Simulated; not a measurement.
All-electron atom: the calcium ion Ca5+ in [He] 2s2 2p4 3s2 3p3 4s2 (not the ground configuration).

All-electron calculation, scalar-relativistic Kohn-Sham, PBE, spin-unpolarised, spherical densities, finite nucleus; Fermi nuclear charge, rms radius 3.4776 fm. Program: a radial shooting solver on a logarithmic mesh with Libxc functionals.

Energy parts (hartree):
| part | energy |
|---|---|
| total | -641.82002 |
| kinetic | 646.57530 |
| electron-nucleus | -1457.06524 |
| Hartree | 198.73628 |
| exchange-correlation | -30.06636 |

Orbitals (lengths in bohr, moments of r in powers of bohr):
orbital,occ.,eigenvalue (hartree),<r^2>
1s,2,-153.1191,0.007916
2s,2,-21.30955,0.1449
2p,4,-18.67828,0.1180
3s,2,-5.30578,1.077
3p,3,-4.53459,1.125
4s,2,-2.00819,5.232

The highest occupied level is 4s at -54.646 eV. The electron density at the nucleus is 6294 e/bohr^3 (large components only). The density falls to 0.001 e/bohr^3 at r = 3.55 bohr. Summed over all electrons, <r^2> = 16.77 bohr^2, which gives a Langevin (diamagnetic) susceptibility term of -13.3 x 10^-6 cm^3/mol.

Timing: the run behind this took 0.07 s (wall time) on one thread (processor not recorded).
